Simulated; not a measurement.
Minus the highest occupied eigenvalue as an estimate of the ionisation energy, I20+ to I39+. The LB94 potential has the -1/r tail that LDA and GGA lack but no energy functional. All-electron calculation, non-relativistic Kohn-Sham, LB94 model potential, spin-polarised, spherical densities, point nucleus; open shells are filled with parallel spins first (spin-orbit coupling, left out, can overturn this in heavy ions); relativity is left out, which matters for an element this heavy. Program: a radial shooting solver on a logarithmic mesh with Libxc functionals.

species      configuration     HOMO  -e(HOMO) (eV)  <r> (bohr)  IE, NIST (eV)       kind
I20+     [Ar] 3d10 4s2 4p3    4p up         603.42       0.698            601     theory
I21+     [Ar] 3d10 4s2 4p2    4p up         636.49       0.690            649     theory
I22+     [Ar] 3d10 4s2 4p1    4p up         670.10       0.681            683     theory
I23+         [Ar] 3d10 4s2       4s         750.92       0.667            762     theory
I24+         [Ar] 3d10 4s1    4s up         786.71       0.661          800.8  semi-emp.
I25+             [Ar] 3d10       3d         1395.3       0.281           1397     theory
I26+              [Ar] 3d9  3d down         1472.8       0.277           1472     theory
I27+              [Ar] 3d8  3d down         1551.6       0.273           1553     theory
I28+              [Ar] 3d7  3d down         1631.6       0.270           1639     theory
I29+              [Ar] 3d6  3d down         1712.9       0.267           1720     theory
I30+              [Ar] 3d5    3d up         1813.2       0.263           1812     theory
I31+              [Ar] 3d4    3d up         1898.7       0.260           1911     theory
I32+              [Ar] 3d3    3d up         1985.4       0.257           1999     theory
I33+              [Ar] 3d2    3d up         2073.4       0.254           2093     theory
I34+              [Ar] 3d1    3d up         2162.5       0.251           2181     theory
I35+                  [Ar]       3p         2410.8       0.286           2431     theory
I36+          [Ne] 3s2 3p5  3p down         2490.5       0.283           2510     theory
I37+          [Ne] 3s2 3p4  3p down         2570.6       0.281           2598     theory
I38+          [Ne] 3s2 3p3    3p up         2664.4       0.279           2680     theory
I39+          [Ne] 3s2 3p2    3p up         2746.7       0.277           2836     theory

Reference values: NIST Atomic Spectra Database (exp. = measured, semi-emp. = semi-empirical, theory = theoretical value adopted there). Relativity is left out here, which matters for elements this heavy. Open shells are spherical and high-spin; term and fine-structure splittings are not resolved. For the highly charged ions the gap to NIST does not measure LB94 alone. Relativity, which these runs lack, binds the s electron of I24+ more strongly by about 8 eV (Dirac minus Schroedinger energy of a one-electron ion with the same level; inner penetration adds to it), while NIST minus -e(HOMO) is 14.087 eV. Steps in the NIST column where removal passes from j = l + 1/2 to j = l - 1/2 have no counterpart in these runs.

Time and hardware: 20 timed runs behind this needed 0.09 to 0.16 s of wall time each (median 0.11 s), on one thread (processor not recorded).
